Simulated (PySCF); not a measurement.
NICS in rings of unrelated molecules.

NICS is the negative of the GIAO shielding at a point without a nucleus: at the ring centre (0) and 1 Å above and below it (1); zz is the component along the ring normal. Level: GIAO PBE0/pcSseg-1 (PySCF, non-relativistic, gas phase) on the GFN2-xTB geometries, one conformer each. Atom numbers follow the mapped SMILES.

**Question.** Order these rings by mean NICS(1)zz, lowest (most negative) first (ppm).
A. ring C5–C6–C7–O8–C9 in `[CH:1]#[C:2][P:3]([CH3:4])[c:5]1[cH:6][cH:7][o:8][cH:9]1`
B. ring C5–C6–C7–C9 in `[CH3:1][O:2][CH2:3][CH:4]=[C:5]1[CH2:6][CH:7]([CH3:8])[CH2:9]1`
C. ring C4–C5–O6–C7–N8 in `[CH3:1][S@:2](=[O:3])[c:4]1[cH:5][o:6][cH:7][n:8]1`
D. ring C4–C5–O6–C7–C9–O11 in `[CH3:1][CH:2]([CH3:3])[C@H:4]1[CH2:5][O:6][C:7](=[O:8])[C:9](=[O:10])[O:11]1`
E. ring C2–C4–C5–O9–C8 in `[CH3:1][C:2]1([CH3:3])[CH2:4][C@@H:5]2[CH2:6][CH2:7][C@H:8]1[O:9]2`

**Answer.** C (-27.3), A (-26.1), E (-8.2), D (1.0), B (3.0).

| SMILES | ring | NICS(0) | NICS(1) | NICS(1)zz | HOMA | rms pucker (Å) | ring atoms with four or more neighbours |
| --- | --- | --- | --- | --- | --- | --- | --- |
| C[S@](=O)c1cocn1 | 5-membered ring with N and O; formal bonds all aromatic | -11.9 | -10.4 | -27.3 | 0.53 | 0.00 | 0 |
| C#CP(C)c1ccoc1 | 5-membered ring with O; formal bonds all aromatic | -11.6 | -10.2 | -26.1 | 0.47 | 0.00 | 0 |
| CC1(C)C[C@@H]2CC[C@H]1O2 | 5-membered ring with O; formal bonds all single | -9.4 | -6.1 | -8.2 | – | 0.25 | 4 |
| CC(C)[C@H]1COC(=O)C(=O)O1 | 6-membered ring with 2 O; formal bonds all single | -0.8 | -2.0 | 1.0 | – | 0.24 | 2 |
| COCC=C1CC(C)C1 | 4-membered carbocycle; formal bonds all single | 3.0 | -0.5 | 3.0 | – | 0.01 | 3 |

NICS(0) gives the same order. The isotropic NICS(1) gives the same order. HOMA uses Krygowski's 1993 parameters; it is left out where a ring has a four-coordinate atom, a triple bond, no multiple bond or a kind of bond without parameters. NICS(1) and NICS(1)zz are means over the two faces.

Run times: 5 timed runs behind this (PBE0/pcSseg-1 NMR shielding; inputs of 13 to 23 atoms) needed 21 to 75 s of wall time each (median 44 s), on one thread of various Arm Neoverse processors. The hosts were shared with other jobs.
